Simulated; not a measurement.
Results of a calculation; reference values are marked as such.
All-electron atom: Cf in [Rn] 5f10 7s2. Level of theory: Dirac Kohn-Sham, PBE, spin-unpolarised, spherical densities, finite nucleus; open shells fill j = l - 1/2 first; Fermi nuclear charge, rms radius 5.84 fm (estimated from 0.836 A^(1/3) + 0.57 fm) (a radial shooting solver on a logarithmic mesh with Libxc functionals).

Normalised radial functions P(r) = r R(r) (large component), r in bohr:

```
   r/bohr * 6p1/2 (the largest magnitude, 0.976, reaches the edge; | marks zero)
 0.001349                             |*
 0.001583                             |*
 0.001858                             |*
  0.00218                             |*
 0.002559                             |*
 0.003003                             |*
 0.003524                             |*
 0.004135                             | *
 0.004892                             | *
  0.00574                             | *
 0.006736                             |  *
 0.007905                             |  *
 0.009277                             |  *
  0.01089                             |   *
  0.01278                             |   *
  0.01499                             |    *
  0.01759                             |    *
  0.02081                             |    *
  0.02442                             |    *
  0.02866                             |    *
  0.03363                             |   *
  0.03947                             | *
  0.04632                             *
  0.05436                           * |
  0.06379                        *    |
  0.07485                       *     |
  0.08855                      *      |
   0.1039                       *     |
   0.1219                          *  |
   0.1431                             |*
   0.1679                             |    *
   0.1971                             |        *
   0.2313                             |         *
   0.2714                             |      *
   0.3185                             |*
   0.3767                      *      |
   0.4421                *            |
   0.5188               *             |
   0.6088                   *         |
   0.7145                             *
   0.8384                             |          *
   0.9839                             |                   *
    1.155                             |                         *
    1.355                             |                          *
    1.603                             |                       *
    1.881                             |                 *
    2.207                             |            *
     2.59                             |       *
     3.04                             |   *
    3.567                             | *
    4.186                             |*
    4.912                             *
    5.765                             *
    6.819                             *
    8.003                             *
    9.391                             *
    11.02                             *
    12.93                             *
```

6p1/2: eigenvalue -34.033 eV, 4 radial nodes at r = 0.0468, 0.139, 0.322, 0.718 bohr, <r> = 1.46 bohr, 90 % of the charge inside 2.12 bohr.

Cost: the calculation behind this needed 0.23 s (wall time) on one thread (processor not recorded).
